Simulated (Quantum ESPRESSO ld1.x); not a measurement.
The run below uses ld1.x (Quantum ESPRESSO 7.5).

```
 &input
    atom='Am',
    iswitch=1,
    rel=1,
    dft='SLA-VWN',
    config='[Rn] 5f5 7s2 6d0 7p0',
    verbosity='high',
    prefix='ld1',
    max_out_wfc=37,
    file_charge='ld1.rho',
 /
```

Command: `OMP_NUM_THREADS=1 ld1.x < ld1.in > ld1.out`

It prints:

```
     Program LD1 v.7.5 starts

     --------------------------- All-electron run ----------------------------

     scalar relativistic calculation

     atomic number is 95.00
     dft =SLA-VWN   lsd =0 sic =0 latt =0  beta=0.20 tr2=1.0E-14
     Exchange-correlation= SLA-VWN
                           (   1   2   0   0   0   0   0)
     mesh =2145 r(mesh) =  99.29777 a.u. xmin = -8.00 dx = 0.00800
     1 Ry =  13.60569312 eV, c = 137.03599908

     n l     nl                  e(Ry)          e(Ha)          e(eV)
     1 0     1S 1( 2.00)   -9231.119976753   -4615.559988377-125595.7855852
     2 0     2S 1( 2.00)   -1749.066811399    -874.533405700 -23797.2662875
     2 1     2P 1( 6.00)   -1435.511076599    -717.755538300 -19531.1231829
     3 0     3S 1( 2.00)    -447.606043551    -223.803021776  -6089.9904686
     3 1     3P 1( 6.00)    -361.324673008    -180.662336504  -4916.0726187
     4 0     4S 1( 2.00)    -117.569856277     -58.784928138  -1599.6193850
     4 1     4P 1( 6.00)     -89.441464952     -44.720732476  -1216.9131246
     3 2     3D 1(10.00)    -290.449160133    -145.224580066  -3951.7621406
     5 0     5S 1( 2.00)     -27.991367841     -13.995683920   -380.8419609
     5 1     5P 1( 6.00)     -19.111974321      -9.555987161   -260.0316576
     4 2     4D 1(10.00)     -62.531530292     -31.265765146   -850.7848117
     6 0     6S 1( 2.00)      -5.509432261      -2.754716131    -74.9596446
     5 2     5D 1(10.00)     -10.145823466      -5.072911733   -138.0409606
     4 3     4F 1(14.00)     -34.456797908     -17.228398954   -468.8086183
     6 1     6P 1( 6.00)      -3.305944372      -1.652972186    -44.9796646
     5 3     5F 1( 5.00)      -2.000203671      -1.000101835    -27.2141573
     7 0     7S 1( 2.00)      -1.350742484      -0.675371242    -18.3777877
     6 2     6D 1( 0.00)      -1.347933039      -0.673966520    -18.3395633
     7 1     7P 1( 0.00)      -0.900225063      -0.450112532    -12.2481860

     final scf error:  3.7E-15 reached in  34 iterations

     Etot =  -60748.954096 Ry,  -30374.477048 Ha, -826531.626975 eV

     Ekin =   72581.952903 Ry,   36290.976451 Ha,  987527.777460 eV
     Encl = -154692.391101 Ry,  -77346.195550 Ha,-2104697.201780 eV
     Eh   =   22330.784926 Ry,   11165.392463 Ha,  303825.806893 eV
     Exc  =    -969.300823 Ry,    -484.650412 Ha,  -13188.009548 eV

     normalization and overlap integrals

     s(1S/1S) =  1.000000  <r> =   0.0130  <r2> =    0.0002  r(max) =   0.0076
     s(1S/2S) = -0.058806
     s(1S/3S) = -0.025635
     s(1S/4S) = -0.013090
     s(1S/5S) = -0.006695
     s(1S/6S) = -0.003066
     s(1S/7S) = -0.001241
     s(2S/2S) =  1.000000  <r> =   0.0545  <r2> =    0.0035  r(max) =   0.0459
     s(2S/3S) = -0.017000
     s(2S/4S) = -0.008247
     s(2S/5S) = -0.004167
     s(2S/6S) = -0.001902
     s(2S/7S) = -0.000770
     s(2P/2P) =  1.000000  <r> =   0.0513  <r2> =    0.0032  r(max) =   0.0397
     s(2P/3P) = -0.012664
     s(2P/4P) = -0.005865
     s(2P/5P) = -0.002844
     s(2P/6P) = -0.001173
     s(2P/7P) = -0.000467
     s(3S/3S) =  1.000000  <r> =   0.1409  <r2> =    0.0227  r(max) =   0.1298
     s(3S/4S) = -0.006150
     s(3S/5S) = -0.002981
     s(3S/6S) = -0.001349
     s(3S/7S) = -0.000545
     s(3P/3P) =  1.000000  <r> =   0.1459  <r2> =    0.0247  r(max) =   0.1340
     s(3P/4P) = -0.005008
     s(3P/5P) = -0.002330
     s(3P/6P) = -0.000953
     s(3P/7P) = -0.000379
     s(4S/4S) =  1.000000  <r> =   0.3040  <r2> =    0.1042  r(max) =   0.2888
     s(4S/5S) = -0.002198
     s(4S/6S) = -0.000967
     s(4S/7S) = -0.000389
     s(4P/4P) =  1.000000  <r> =   0.3291  <r2> =    0.1229  r(max) =   0.3104
     s(4P/5P) = -0.001760
     s(4P/6P) = -0.000702
     s(4P/7P) = -0.000278
     s(3D/3D) =  1.000000  <r> =   0.1329  <r2> =    0.0206  r(max) =   0.1097
     s(3D/4D) = -0.003683
     s(3D/5D) = -0.001527
     s(3D/6D) = -0.000470
     s(5S/5S) =  1.000000  <r> =   0.6248  <r2> =    0.4363  r(max) =   0.5934
     s(5S/6S) = -0.000654
     s(5S/7S) = -0.000259
     s(5P/5P) =  1.000000  <r> =   0.7051  <r2> =    0.5579  r(max) =   0.6637
     s(5P/6P) = -0.000466
     s(5P/7P) = -0.000182
     s(4D/4D) =  1.000000  <r> =   0.3407  <r2> =    0.1335  r(max) =   0.3129
     s(4D/5D) = -0.001292
     s(4D/6D) = -0.000389
     s(6S/6S) =  1.000000  <r> =   1.3519  <r2> =    2.0380  r(max) =   1.2487
     s(6S/7S) = -0.000147
     s(5D/5D) =  1.000000  <r> =   0.8198  <r2> =    0.7626  r(max) =   0.7484
     s(5D/6D) = -0.000250
     s(4F/4F) =  1.000000  <r> =   0.3338  <r2> =    0.1300  r(max) =   0.2709
     s(4F/5F) = -0.000678
     s(6P/6P) =  1.000000  <r> =   1.6538  <r2> =    3.0661  r(max) =   1.4890
     s(6P/7P) = -0.000095
     s(5F/5F) =  1.000000  <r> =   1.2013  <r2> =    1.7324  r(max) =   0.9362
     s(7S/7S) =  1.000000  <r> =   3.1615  <r2> =   11.0989  r(max) =   2.8925
     s(6D/6D) =  1.000000  <r> =   2.4218  <r2> =    6.6815  r(max) =   2.0342
     s(7P/7P) =  1.000000  <r> =   3.9888  <r2> =   17.6743  r(max) =   3.6771

     ------------------------ End of All-electron run ------------------------
```

Run on one thread of a shared host, so times are rough (Intel(R) Xeon(R) Processor @ 2.60GHz): 0.69 s of CPU time, 1.7 s wall, 34 iterations on 2145 mesh points.
